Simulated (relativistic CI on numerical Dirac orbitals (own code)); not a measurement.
Computed by Dirac-Coulomb-Breit CI, KLI orbitals optimised for each configuration, model QED (radiative potential, 1s self-energy scaled to tabulated hydrogen-like ionisation energies), unscaled Slater integrals (own radial code, finite nucleus).

The strongest absorption lines from the ground level of an ion, among the configurations computed and to levels below about 1430 eV (vacuum wavelength in nm, gf): 0.93367 (0.53), 1.6098 (3.9), 1.6255 (0.95), 1.6894 (1.1), 2.9565 (3.9), 3.1640 (1.1), 3.2351 (1.9), 3.3575 (0.63).

Q: Which ion is it?
A. Fm⁶¹⁺
B. Ds⁷³⁺
C. Th⁵³⁺
D. Fm⁶³⁺

A: D. Fm⁶³⁺ has 37 electrons and the ground level 4s²4p⁶4d ²D3/2; the strongest line goes to 4s²4p⁶4f ²F°5/2. The pattern of lines fixes the number of electrons, and along that sequence the line energies rise steadily with the charge (about as its square where n changes within one kind of shell, about linearly where n is kept but much faster in heavy ions where fine structure, which grows about as Z⁴, sets the gap, and irregularly where shells cross), which fixes Z. Configurations outside the model, such as inner-shell arrays, can give stronger lines. At this charge energies of transitions that change n are usually good to better than 1 %, and those within a shell (Δn = 0) to a few per cent.

LS names give the leading component of a level, which can be under half, so a name can repeat, a term be missing and a line seem to break the LS rules.

The run behind this took 2.4 s on one thread of Arm Neoverse N1. The host was shared, so the time is rough.
